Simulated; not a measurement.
A set of 12 reactions (ligand exchange), with CCSD(T)/CBS values in kJ/mol:

| reaction | ΔE |
| --- | --- |
| `P[SiH2]Cl` + `[NH2][ZnH]` → `P[NH][ZnH]` + `[SiH3]Cl` | 36.6 |
| `[SiH3]N[SiH2]S` + `[OH][GaH][SH]` → `[SiH3][O][GaH][SH]` + `N[SiH2]S` | -44.4 |
| `B/N=C(/F)S` + H₂Se → `B[SeH]` + `N=C(F)S` | 16.0 |
| `N[SiH2]CCl` + H₂Se → `ClC[SiH2][SeH]` + NH₃ | -16.9 |
| `OC[CH2][InH2]` + H₂Se → `[SeH][InH2]` + `CCO` | -121.7 |
| `B[SiH2][CH2][AlH][CH3]` + `N=C=O` → `[CH3][AlH][N]=C=O` + `B[SiH2]C` | -141.6 |
| `CO[SiH2]OC` + H₂S → `CO[SiH2]S` + CH₃OH | 50.8 |
| `BC(B)O[SiH3]` + `B[SiH2]O` → `BO[SiH2]B` + `BCO[SiH3]` | -124.9 |
| `Cl[SiH2][NH][GeH2][Cl]` + `C=C[NH][GeH3]` → `C=C[N]([GeH3])[SiH2]Cl` + `[NH2][GeH2][Cl]` | -5.7 |
| `[AlH2][S][AlH2]` + `C[SiH](O)F` → `C[SiH](F)[O][AlH2]` + `[AlH2][SH]` | -41.5 |
| `B[SiH2]OC` + `N[SiH3]` → `B[SiH2]N[SiH3]` + CH₃OH | 32.3 |
| `N[SiH2]CCl` + `N[SiH](S)Cl` → `N[SiH2]S[SiH](N)Cl` + `CCl` | -80.0 |

Computed with an electronic-structure code on PBE0-D4/def2-TZVP structures; ΔE is electronic, products minus reactants. CCSD(T)/CBS adds triple-zeta CCSD(T) − MP2 to the extrapolated MP2 energy (def2 sets, frozen cores). This one scheme is used for every species. Functionals use def2-TZVPP. B3LYP here is the variant with VWN-RPA as its local correlation; programs differ in this. Elements past krypton have def2 core potentials. For Ga, Ge, In, Se outer-core shells are correlated without core-valence functions, which leaves a few kJ/mol of doubt a bond. Scalar relativity is left out up to krypton. One conformer a species, not always the lowest. Close contacts that the SMILES don't draw, and that count in the energies: In···O 2.48 Å in `OC[CH2][InH2]`.

Give the mean, mean absolute and largest difference (level minus CCSD(T)/CBS, kJ/mol) for: r2SCAN-D4, PBE0-D4, B3LYP-D4, ωB97X-V, ωB97M-V, B2PLYP, r2SCAN, PBE0, MP2/def2-TZVPP, SCS-MP2/def2-TZVPP, CCSD(T)/def2-TZVPP, MP2/def2-QZVPP, SCS-MP2/def2-QZVPP, HF/CBS(def2). (An estimate is asked.)

The program gave:
```csv
level,mean,mean absolute,largest
r2SCAN-D4,1.2,3.7,8.8
PBE0-D4,1.0,6.1,-10.6
B3LYP-D4,-0.2,5.5,17.3
ωB97X-V,0.9,2.8,7.7
ωB97M-V,1.6,2.6,10.0
B2PLYP,-0.8,6.5,-12.1
r2SCAN,1.2,3.6,-8.9
PBE0,0.9,5.4,-14.0
MP2/def2-TZVPP,-0.8,1.6,-5.1
SCS-MP2/def2-TZVPP,-1.6,4.5,-9.7
CCSD(T)/def2-TZVPP,0.1,1.8,3.8
MP2/def2-QZVPP,-0.9,1.3,-5.2
SCS-MP2/def2-QZVPP,-1.7,3.9,-8.9
HF/CBS(def2),-6.8,18.9,-42.5
```

The largest T1 diagnostic in the set is 0.018, for `N=C=O` (customary mark 0.02).

CCSD(T)/CBS is a level of theory with its own doubt, and the functionals carry their triple-zeta basis error, so these figures describe this set and don't rank the functionals.

Wall times of runs on species here (3 to 15 atoms): PBE0-D4/def2-TZVPP single point (44 runs), 0.25 to 9 s each on 2 to 4 threads, plus one NVIDIA H100 GPU for 3 of the runs; B97M-V/def2-TZVPP single point (36 runs), 0.55 to 13 s each on 2 to 4 threads; PBE0-D4/def2-TZVP relaxation (44 runs), 0.6 to 88 s each on 2 to 4 threads, plus one NVIDIA H100 GPU for 5 of the runs; PBE0-D4/def2-TZVP vibrational analysis (36 runs), 2.9 s to 3.4 min each on 2 to 4 threads, plus one NVIDIA H100 GPU for 2 of the runs. They ran on various AMD EPYC, Arm Neoverse and Intel Xeon processors (where recorded). Some hosts and some GPUs were shared, so the times are rough. The program was a development build.
